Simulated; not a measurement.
Reactions of C$_{2}$H$_{6}$BFS, SMILES `CCB(F)S`.

Program: an electronic-structure code. Geometries: PBE0-D4/def2-TZVP. ΔE: electronic, gas phase. CBS: MP2 limit from def2 TZ/QZ plus the TZ coupled-cluster correction, frozen cores. This one scheme is used for every species. DFT in def2-TZVPP. For Ge, Ti outer-core shells are correlated without core-valence functions, which leaves a few kJ/mol of doubt a bond. Scalar relativity is left out up to krypton. Each species was taken in one conformer, which may not be the lowest.

| reaction | PBE-D4 (kJ/mol) | CCSD(T)/CBS(def2) (kJ/mol) |
| --- | --- | --- |
| `CCB(F)S` + H₂S → `CCB(S)S` + H–F | 55 | 56 |
| `CCB(F)S` + GeH₄ → `FB(S)[CH2][GeH3]` + CH₄ | -52 | -56 |
| `CCB(F)S` + CH₄ → `CCB(C)F` + H₂S | 77 | 71 |
| `CCB(F)S` + `CC(C)OBS` → `CC(C)OB(F)S` + `CCBS` | 4 | 1 |
| `CCB(F)S` + `[NH2][Ti]([OH])([F])[F]` → `CCB(N)S` + `[OH][Ti]([F])([F])[F]` | -81 | -70 |
| `CCB(F)S` + HCl → `CCB(F)Cl` + H₂S | -17 | -20 |
| `CCB(F)S` → `FBS` + ethylene | 159 | 149 |
| `CCB(F)S` + H₂S → `FB(S)S` + ethane | -63 | -56 |
| `CCB(F)S` + H₂ → `CCBS` + H–F | 113 | 108 |
| `CCB(F)S` + H–F → `CCB(F)F` + H₂S | -74 | -80 |

Largest T1 diagnostic: 0.024, for `[NH2][Ti]([OH])([F])[F]`.

Wall-clock times of runs on species here: PBE0-D4/def2-TZVP vibrational analysis (19 runs), 0.15 s to 4.3 min each. They ran on 2 to 4 threads of various AMD EPYC, Arm Neoverse and Intel Xeon processors (where recorded). Some shared hosts; development build.
